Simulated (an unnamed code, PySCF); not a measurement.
Reaction R1 → P1, each structure at its B3LYP-D3(BJ)/def2-TZVP stationary point, reached from a drawn start; harmonic modes at that level show minima.
R1, C3H8O2 (SMILES COCOC) (charge 0, multiplicity 1):
```xyz
13

C      2.0302     0.6242     0.9578
O      0.7008     0.2023     1.1747
C      0.0058     0.0020    -0.0152
O     -1.2758    -0.4070     0.3445
C     -2.0988    -0.6486    -0.7765
H      2.6024    -0.1211     0.3906
H      2.0673     1.5788     0.4173
H      2.4872     0.7527     1.9366
H     -0.0360     0.9390    -0.6035
H      0.5029    -0.7729    -0.6301
H     -3.0697    -0.9602    -0.3975
H     -1.6906    -1.4446    -1.4125
H     -2.2258     0.2553    -1.3860
```
P1, C3H8O2 (SMILES COCOC) (charge 0, multiplicity 1, Z-matrix in Å and degrees):
```
C
O 1 1.3808
H 1 1.0964 2 106.78
H 1 1.1056 3 109.54 2 -120.44
O 1 1.4123 3 110.39 4 -119.97
C 5 1.4110 1 112.56 3 66.01
H 6 1.0882 5 107.26 1 179.45
H 6 1.0977 7 108.89 5 -120.90
H 6 1.0979 7 109.01 8 -118.15
C 2 1.4211 1 113.97 3 -172.44
H 10 1.0880 2 106.72 1 174.08
H 10 1.0915 11 109.66 2 -120.70
H 10 1.0969 11 109.25 12 -119.55
```

P less R. No zero-point or thermal terms. One arrangement of each flexible species, with no search for the lowest.

Correlated levels freeze the cores. CBS: X⁻³ extrapolation of the correlation energy, Hartree–Fock from the larger set.

Programs: unnamed code (Gaussian orbitals); PySCF for the D3/D4 terms. All values are computed, each at the level named.

The comparison value is -12.8 kJ/mol (MP2/CBS(cc-pVTZ, cc-pVQZ) + ΔCCSD(T)/cc-pVTZ). It is a level with limits of its own, not the exact answer.

Task: Order these levels by how close they come to the comparison value for the reaction energy, closest first: revPBE/def2-TZVPP, SCS-MP2/cc-pVDZ, revPBE-D3(BJ)/def2-TZVPP. Give each level's value less the comparison value.

Result: revPBE-D3(BJ)/def2-TZVPP (0.3 kJ/mol), revPBE/def2-TZVPP (1.4 kJ/mol), SCS-MP2/cc-pVDZ (-2.1 kJ/mol)

The unnamed code is a quantum-chemistry and plane-wave program.
